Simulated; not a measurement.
Problem. Pa XXVII, configuration [Kr] 4d10 4f14 5s2 5p3 (the NIST ground configuration). Method: non-relativistic Kohn-Sham, TPSS, spin-polarised, spherical densities, point nucleus; open shells are filled with parallel spins first (spin-orbit coupling, left out, can overturn this in heavy ions); meta-GGA in the generalised Kohn-Sham scheme; relativity is left out, which matters for an element this heavy; computed with a radial shooting solver on a logarithmic mesh with Libxc functionals. Some entries of the table are withheld. Estimate them.

orbital,occ.,eigenvalue (eV),<r^2> (bohr^2),r(max) (bohr)
1s up,1,-98920.76,0.0003687,0.01103
1s down,1,-98919.91,0.0003687,0.01103
2s up,1,-17659.19,0.005666,0.05969
2s down,1,-17658.87,0.005666,0.05969
2p up,3,-17097.20,0.004163,0.04622
2p down,3,-17096.53,0.004163,0.04622
3s up,1,-4914.408,0.03414,0.1613
3s down,1,-4913.970,0.03413,0.1613
3p up,3,-4641.205,0.03117,0.1512
3p down,3,-4640.592,0.03116,0.1512
3d up,5,-4133.490,0.02360,0.1180
3d down,5,-4132.856,0.02360,0.1180
4s up,1,-1698.876,0.1520,0.3513
4s down,1,-1697.944,0.1519,0.3514
4p up,3,-1572.736,0.1524,0.3479
4p down,3,-1571.669,0.1522,0.3480
4d up,5,-1338.712,0.1507,0.3352
4d down,5,-1337.506,0.1503,0.3353
4f up,7,-1016.178,0.1396,0.2843
4f down,7,-1014.875,0.1389,0.2842
5s up,1,-802.2895,0.5506,0.6951
5s down,1,-793.5366,0.5503,0.6935
5p up,3,-748.6961,0.5778,(1)
5p down,0,-740.0737,0.5784,(2)
5d up,0,-652.2864,0.6364,0.7379
5d down,0,-644.1287,0.6392,0.7372
6s up,0,-470.0137,1.497,1.202
6s down,0,-467.1183,1.501,1.203

Solution. 
(1) 5p up r(max) (bohr): 0.7092
(2) 5p down r(max) (bohr): 0.7079

The calculation behind this took 0.31 s (wall time) on one thread (processor not recorded).
